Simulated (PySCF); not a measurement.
A GIAO shielding run with PySCF (density fitting, non-relativistic, gas phase) on SMILES C=CCC#C/C=C/S[SiH3], C$_{7}$H$_{10}$SSi:

```
$ OMP_NUM_THREADS=1 python probes_run.py task.json out

{"job": {"kind": "nmr", "xc": "PBE0", "basis": "pcSseg-1"}, "charge": 0, "multiplicity": 1}
C      3.798938    -1.224198     0.538692
C      3.052610    -0.962636    -0.516663
C      2.776197     0.420727    -1.031263
C      1.352481     0.699847    -1.008783
C      0.165548     0.902903    -0.986713
C     -1.214280     1.173037    -0.981936
C     -2.051714     0.625056    -0.099090
S     -3.775193     0.965059    -0.105750
Si    -4.426405    -0.236635     1.553787
H      4.273106    -0.441471     1.108930
H      3.973068    -2.231007     0.878742
H      2.580004    -1.762111    -1.071974
H      3.300832     1.163060    -0.422396
H      3.130774     0.504687    -2.065254
H     -1.583329     1.853891    -1.737243
H     -1.706839    -0.057002     0.663172
H     -4.085668    -1.623880     1.258813
H     -5.854226     0.014673     1.595138
H     -3.715707     0.225250     2.740774
```

Hardware: 1 thread of an Arm Neoverse N1, shared host. The job also computes population analyses, field gradients.

(1) How large is the calculation?

(2) How long does it take, and how much memory does it need?

## Answers

(1) 82 electrons, 217 basis functions and 1167 auxiliary functions.

(2) 79 s of wall time, with 14 SCF cycles and 5 response iterations; peak memory 0.95 GiB. Times on a shared host scatter by some tens of per cent.
